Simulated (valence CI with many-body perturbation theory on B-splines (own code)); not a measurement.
## Tl76+: what the settings do

Computed by valence CI with perturbative core correlation (CI+MBPT): three valence electrons over a frozen Dirac-Fock core [He], radial functions for each j: 6 s, 6 p, 5 d, 3 f, 1 g, with the one-electron correlation potential Σ1, the two-electron term Σ2, the three-electron term Σ3, Breit, model QED; selected CI, second order for the rest, scaled by the run's own slope (own B-spline code, finite nucleus).

The last digits are not significant, and no measured levels were compared; by estimate large intervals hold to a few tenths of a per cent, small ones and those within an open d or f shell to about a per cent.

The reference run has the lowest level (2s^2 2p1/2) J=1/2 and an ionisation energy of 23247.9 eV. Its largest variational space holds 3196 state functions.

Levels are named by their leading jj configuration (3d3/2^4 stands for four electrons in 3d with j = 3/2), which in mixed levels can hold well under half, so a name can repeat and another be missing. Letters in brackets count levels of one name in rising energy.

Changed runs:
A. correlating orbitals by l 3 3 3 2 1 → 4 4 0 0 0
B. scale of Σ1 1 → 0.8
C. scale of Σ1 1 → 0; scale of Σ2 1 → 0; three-electron term on → off
D. box radius (bohr) 0.75803 → 0.19 (bad on purpose)

Excitation energies of the reference run in eV, and shifts in cm⁻¹:

| Level | Reference | A | B | C |
| --- | --- | --- | --- | --- |
| (2s 2p1/2^2) J=1/2 | 319.0 | +1112 | +663 | +5125 |
| (2s^2 2p3/2) J=3/2 | 2221.8 | -217 | -464 | -1962 |
| (2s 2p1/2 2p3/2) J=3/2 [a] | 2447.9 | -2558 | +190 | +1694 |
| (2s 2p1/2 2p3/2) J=5/2 | 2490.3 | +673 | +190 | +2327 |
| (2s 2p1/2 2p3/2) J=1/2 | 2574.2 | +3178 | +191 | +4478 |
| (2s 2p1/2 2p3/2) J=3/2 [b] | 2575.8 | +4384 | +190 | +3868 |
| (2p1/2^2 2p3/2) J=3/2 | 2904.5 | +5485 | +838 | +9258 |
| (2s 2p3/2^2) J=5/2 | 4687.4 | -1059 | -287 | -375 |
| (2s 2p3/2^2) J=1/2 | 4811.5 | +2762 | -289 | +247 |
| (2s 2p3/2^2) J=3/2 | 4812.0 | +4184 | -287 | +1887 |
| (2p1/2 2p3/2^2) J=3/2 | 5069.3 | +2072 | +379 | +6349 |
| (2p1/2 2p3/2^2) J=5/2 | 5091.8 | +5575 | +380 | +5968 |
| Ionisation energy (eV) | 23247.9 | -0.7 | -0.12 | -0.43 |

Run D: It gave no result. The program said: "need at least one array to concatenate".

Timing: 5 timed runs behind this (1 unconverged or failed) lasted 1.6 to 6.8 s of wall time each (median 6 s), on one thread of AMD EPYC 7R43 (Zen 3). The hosts were shared, so the times are rough.
